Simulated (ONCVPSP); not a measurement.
# Scattering properties, ONCV potential for Pd (Z = 46)

Pd, optimised norm-conserving Vanderbilt (ONCV), made with ONCVPSP 4.0.1 (PBE, fully relativistic). Core [Ar] 3d10, reference 4s2 4p6 4d10. Waves: 4s: rc 1.35 bohr, ncon 5, nbas 9, qcut 8.8 1/bohr, 2 projectors, debl 3.9 Ha; 4p: rc 1.60 bohr, ncon 3, nbas 6, qcut 9.8 1/bohr, 2 projectors, debl 3.9 Ha; 4d: rc 1.50 bohr, ncon 5, nbas 9, qcut 10.9 1/bohr, 2 projectors, debl 0.5 Ha. Local part: polynomial inside 0.90 bohr (lpopt 5, dvloc0 4 Ha). Core correction: Teter function, fcfact 5, rcfact 1.35.

Open shells are filled in proportion to 2j + 1.

The phase is arctan(r·R′/R) of the radial function R(r), unwrapped; energies in Ha, scanned from -5 to 5 Ha. A pole is an energy at which the radial function vanishes at the test radius. The pseudo phase is shifted by a multiple of π to meet the all-electron one at the reference energy, and phase errors are pseudo minus all-electron; the curves can meet again beyond the range given. Levels narrower than the energy grid can be missing from the lists of poles.

Q: For each channel, where are the poles, and over which energies does the pseudopotential scatter like the atom?

A:

```csv
channel,radius (bohr),reference energy (Ha),"poles, all-electron","poles, pseudo",unbroken range about the reference energy with phases within 0.05 rad,phase error 1 Ha above the reference energy (rad)
s,1.37,-3.13,-1.99,-1.99,the whole range,-0.000
p3/2,1.63,-1.83,-1.24,-1.24,the whole range,-0.000
p1/2,1.63,-1.99,-1.47,-1.47,the whole range,-0.000
d5/2,1.52,-0.14,1.40,1.40,the whole range,+0.000
d3/2,1.52,-0.16,1.34,1.34,the whole range,+0.000
```

Phases in the s channel:

| E (Ha) | all-electron | pseudo |
| --- | --- | --- |
| -4.96 | 0.775 | 0.775 |
| -4.48 | 0.332 | 0.331 |
| -4.00 | -0.475 | -0.475 |
| -3.52 | -1.064 | -1.064 |
| -3.04 | -1.332 | -1.332 |
| -2.56 | -1.471 | -1.471 |
| -2.08 | -1.558 | -1.558 |
| -1.60 | -1.621 | -1.621 |
| -1.12 | -1.673 | -1.673 |
| -0.64 | -1.719 | -1.719 |
| -0.16 | -1.765 | -1.765 |
| 0.32 | -1.815 | -1.815 |
| 0.80 | -1.871 | -1.871 |
| 1.28 | -1.942 | -1.942 |
| 1.76 | -2.036 | -2.036 |
| 2.24 | -2.172 | -2.172 |
| 2.72 | -2.384 | -2.385 |
| 3.20 | -2.725 | -2.729 |
| 3.68 | -3.208 | -3.216 |
| 4.16 | -3.675 | -3.685 |
| 4.64 | -3.992 | -4.001 |

Run time: the ONCVPSP run behind this needed 4.1 s of wall time on one thread (processor not recorded).
